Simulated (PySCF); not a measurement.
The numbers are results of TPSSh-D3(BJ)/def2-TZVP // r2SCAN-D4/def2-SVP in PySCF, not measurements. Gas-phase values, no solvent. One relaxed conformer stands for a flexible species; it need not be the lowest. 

Reference species: [Sc(H2O)6]3+ (charge +3, multiplicity 1).

| Quantity | Result |
|---|---|
| coordination number | 6 |
| charge on the central atom (Mulliken) | 1.59 e |

Changed species: [Ir(H2O)6]3+ (M = Ir, multiplicity 1; the reference has M = Sc, multiplicity 1).

### Question
Give the shifts of the coordination number and charge on the central atom (Mulliken).

### Answer
the coordination number is nearly the same; the charge on the central atom (Mulliken) drops by 0.55 e, to 1.04 e.
